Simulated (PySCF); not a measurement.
Predicted microwave data (PBE0-D3(BJ)/def2-SVP geometry optimisation, gas phase (PySCF 2.14.0)) for one isomer of C4H8O3:

| Item | Value |
| --- | --- |
| Rotational constants | A = 6344, B = 1425, C = 1285 MHz |
| Dipole components | \|μa\| = 1.08 D, \|μb\| = 0.82 D, \|μc\| = 0.48 D |
| Inertial defect | -41.05 u·Å² |
| κ | -0.94 |

Question: Which candidate fits, each taken in the one conformer that was computed?
A. `[CH3:1][O:2][CH2:3][CH2:4][C:5](=[O:6])[OH:7]` with C1–O2–C3–C4 180°, O2–C3–C4–C5 -179°, C3–C4–C5–O6 -4°, C4–C5–O7–H 179°
B. `[CH3:1][CH2:2][O:3][CH2:4][C:5](=[O:6])[OH:7]` with C1–C2–O3–C4 177°, C2–O3–C4–C5 -76°, O3–C4–C5–O6 169°, C4–C5–O7–H -179°
C. `[CH3:1][CH2:2][O:3][C:4](=[O:5])[O:6][CH3:7]` with C1–C2–O3–C4 -81°, C2–O3–C4–O5 -3°, O3–C4–O6–C7 180° (ethyl methyl carbonate)

Answer: B. It is CCOCC(=O)O, a near-prolate asymmetric top, point group C1. The candidates at the same level (rigid rotor, commonest isotopes):

```csv
SMILES,A (MHz),B (MHz),C (MHz),μa (D),μb (D),μc (D),Δ (u·Å²),point group,rotor
CCOCC(=O)O,6344,1425,1285,1.08,0.82,0.48,-41.05,C1,near-prolate asymmetric top
COCCC(=O)O,8686,1122,1013,0.01,0.38,0.03,-9.64,near Cs,near-prolate asymmetric top
CCOC(=O)OC,7164,1515,1403,0.10,0.22,0.24,-43.85,C1,near-prolate asymmetric top
```

`COCCC(=O)O` has A 37 % too high; `CCOC(=O)OC` has A 13 % too high. No structure here is proved a minimum.

Run times: 3 timed runs behind this (PBE0-D3(BJ)/def2-SVP geometry optimisation; inputs of 15 atoms) took 63 s to 2 min of wall time each, on one thread (processor not recorded).
